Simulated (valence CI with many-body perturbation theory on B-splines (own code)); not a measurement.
Energy levels of Sg XXIV

Level of theory: valence CI with perturbative core correlation (CI+MBPT): five valence electrons over a frozen Dirac-Fock core [Xe] 4f14 5d10, radial functions for each j: 7 s, 7 p, 7 d, 7 f, 4 g, 2 h, with the one-electron correlation potential Σ1 (screened to all orders), the two-electron term Σ2, the three-electron term Σ3, Breit, model QED; selected single and double excitations, second order for the rest, scaled by the run's own slope (own B-spline code, finite nucleus).

No measured spectrum was set against this ion. As an estimate, terms of the open shell hold to a few per cent of their energy, and close levels can change places; configurations with another count of f electrons can be misplaced by thousands of cm⁻¹. Among the levels kept, up to 1000 cm⁻¹ of a level comes from second order outside the variational space, and about a tenth of that is noise between levels of different J, which matters for small intervals. The start configuration was taken from a lighter ion of the sequence.

Levels 136 to 180 of 209, with energies above the lowest level, (5f5/2^3 6s^2) J=9/2. "Leading %" is the weight of the configuration and term that name the level; weights of strongly mixed levels are sums over their largest components and can fall short. In the jj column 3d3/2^4 stands for four electrons in 3d with j = 3/2. Lifetimes count E1, E2, E3, M1 and M2 decay at the calculated energies, and are blank where another channel may lead or the interval is too uncertain; long ones can be off by a factor of two.

```
No.  Configuration  Term     J  E (cm⁻¹)  Leading %     Second component      g  Lifetime                 Leading jj
136         5f4.6s    4G  11/2    218110         30       22 % 5f4.6s 4K  1.052   1.07 μs  5f5/2^2 5f7/2^2 6s (82 %)
137         5f4.6s    4I   9/2    218380         41       20 % 5f4.6s 4F  0.972    282 ns  5f5/2^2 5f7/2^2 6s (76 %)
138         5f4.6s    4G   5/2    219090         40       22 % 5f4.6s 2F  0.868    490 ns  5f5/2^2 5f7/2^2 6s (78 %)
139         5f4.6s    4K  15/2    219890         58       24 % 5f4.6s 4I  1.093    468 ns  5f5/2^2 5f7/2^2 6s (91 %)
140         5f4.6s    4I  13/2    220270         30       28 % 5f4.6s 2K  1.018   2.35 μs    5f5/2 5f7/2^3 6s (81 %)
141         5f4.6s    4K  17/2    220540         51       47 % 5f4.6s 2L  1.120    441 ns  5f5/2^2 5f7/2^2 6s (92 %)
142         5f4.6s    4F   3/2    221710         33       31 % 5f4.6s 4D  0.972    517 ns  5f5/2^2 5f7/2^2 6s (85 %)
143         5f4.6s    4P   1/2    221720         38       25 % 5f4.6s 6D  2.170    946 ns  5f5/2^2 5f7/2^2 6s (78 %)
144         5f4.6s    2H   9/2    221830         35       21 % 5f4.6s 4H  1.047    948 ns  5f5/2^2 5f7/2^2 6s (76 %)
145         5f4.6s    2G   7/2    222620         35       14 % 5f4.6s 4H  1.009    328 ns  5f5/2^2 5f7/2^2 6s (75 %)
146     5f2.6s2.6p   4I°   9/2    224070         56  32 % 5f2.6s2.6p 2H°  0.822   6.08 μs  5f5/2^2 6s^2 6p1/2 (98 %)
147         5f4.6s    4D   5/2    225330         32       29 % 5f4.6s 4F  1.086    693 ns  5f5/2^2 5f7/2^2 6s (82 %)
148         5f4.6s    4H  13/2    226840         31       22 % 5f4.6s 4I  1.113   1.13 μs    5f5/2 5f7/2^3 6s (59 %)
149         5f4.6s    4F   7/2    227540         30       23 % 5f4.6s 4D  1.202    595 ns    5f5/2 5f7/2^3 6s (48 %)
150         5f4.6s    4I  15/2    227680         42       26 % 5f4.6s 2L  1.046   1.48 μs    5f5/2 5f7/2^3 6s (78 %)
151         5f4.6s    4P   5/2    228400         25       18 % 5f4.6s 2D  1.236    532 ns    5f5/2 5f7/2^3 6s (48 %)
152         5f4.6s    4L  19/2    229180         55       21 % 5f4.6s 4M  1.101   52.2 μs    5f5/2 5f7/2^3 6s (88 %)
153         5f4.6s    4G  11/2    229220         40       24 % 5f4.6s 4H  1.154    400 ns  5f5/2^2 5f7/2^2 6s (66 %)
154         5f4.6s    4G   9/2    229630         38       15 % 5f4.6s 2H  1.120   1.05 μs    5f5/2 5f7/2^3 6s (64 %)
155         5f4.6s    2L  15/2    230600         50       28 % 5f4.6s 2K  1.022    925 ns  5f5/2^2 5f7/2^2 6s (80 %)
156         5f4.6s    2G   9/2    231010         30       23 % 5f4.6s 4H  1.126    392 ns  5f5/2^2 5f7/2^2 6s (70 %)
157         5f4.6s    2I  13/2    231190         28       23 % 5f4.6s 2K  1.065    498 ns  5f5/2^2 5f7/2^2 6s (85 %)
158         5f4.6s    4D   3/2    232290         34       29 % 5f4.6s 4P  1.231    479 ns    5f5/2 5f7/2^3 6s (61 %)
159         5f4.6s    4G  11/2    232350         24       19 % 5f4.6s 2I  1.120   1.02 μs    5f5/2 5f7/2^3 6s (62 %)
160         5f4.6s    2P   1/2    232450         50       37 % 5f4.6s 4D  0.460    494 ns    5f5/2 5f7/2^3 6s (82 %)
161         5f4.6s    4F   7/2    232570         33       19 % 5f4.6s 4D  1.188    592 ns    5f5/2 5f7/2^3 6s (49 %)
162         5f4.6s    4D   5/2    234340         25       17 % 5f4.6s 2F  1.179    597 ns  5f5/2^2 5f7/2^2 6s (60 %)
163         5f4.6s    2G   7/2    234500         40       19 % 5f4.6s 4G  0.987    362 ns    5f5/2 5f7/2^3 6s (49 %)
164         5f4.6s    2I  13/2    237030         34       24 % 5f4.6s 4H  1.085   1.08 μs  5f5/2^2 5f7/2^2 6s (47 %)
165         5f4.6s    2G   9/2    237150         31       19 % 5f4.6s 2H  1.063    192 ns  5f5/2^2 5f7/2^2 6s (60 %)
166         5f4.6s    2I  11/2    237650         38       26 % 5f4.6s 2H  1.028    661 ns  5f5/2^2 5f7/2^2 6s (68 %)
167         5f4.6s    4D   3/2    237800         40       31 % 5f4.6s 4P  1.304    336 ns  5f5/2^2 5f7/2^2 6s (54 %)
168            5f5   6H°   7/2    237880         54         31 % 5f5 4G°  0.936   1.75 μs       5f5/2^4 5f7/2 (89 %)
169         5f4.6s    2D   5/2    238680         29       24 % 5f4.6s 4P  1.181    279 ns  5f5/2^2 5f7/2^2 6s (50 %)
170         5f4.6s    4F   3/2    239090         31       20 % 5f4.6s 4S  1.066    457 ns    5f5/2 5f7/2^3 6s (88 %)
171         5f4.6s    4G   9/2    239920         22       15 % 5f4.6s 4F  1.126    551 ns    5f5/2 5f7/2^3 6s (59 %)
172         5f4.6s    4G   7/2    239920         22       19 % 5f4.6s 2G  0.999    158 ns    5f5/2 5f7/2^3 6s (58 %)
173     5f2.6s2.6p   4G°   5/2    240940         51  36 % 5f2.6s2.6p 2F°  0.751   2.22 μs  5f5/2^2 6s^2 6p1/2 (96 %)
174     5f2.6s2.6p   2G°   7/2    241180         40  35 % 5f2.6s2.6p 4H°  0.849   3.31 μs  5f5/2^2 6s^2 6p1/2 (97 %)
175         5f4.6s    2L  17/2    241240         55       16 % 5f4.6s 4L  1.051   1.73 μs    5f5/2 5f7/2^3 6s (89 %)
176         5f4.6s    2F   5/2    242040         29       20 % 5f4.6s 2D  1.084    546 ns    5f5/2 5f7/2^3 6s (72 %)
177         5f4.6s    2K  15/2    242480         46       38 % 5f4.6s 4I  1.108   1.26 μs    5f5/2 5f7/2^3 6s (91 %)
178         5f4.6s    2H  11/2    242830         27       27 % 5f4.6s 4H  1.078    500 ns    5f5/2 5f7/2^3 6s (77 %)
179         5f4.6s    4F   9/2    242950         25       15 % 5f4.6s 2H  1.103    534 ns    5f5/2 5f7/2^3 6s (80 %)
180            5f5   6H°   5/2    243070         30         17 % 5f5 6F°  0.945   1.91 μs       5f5/2^4 5f7/2 (82 %)
```

Where two levels of one J and parity lie close, their mixing, g and order are uncertain.

Time and hardware: the calculation behind this took 32 min (wall time) on one thread of Intel Xeon at 2.3 GHz. The host was shared with other jobs.
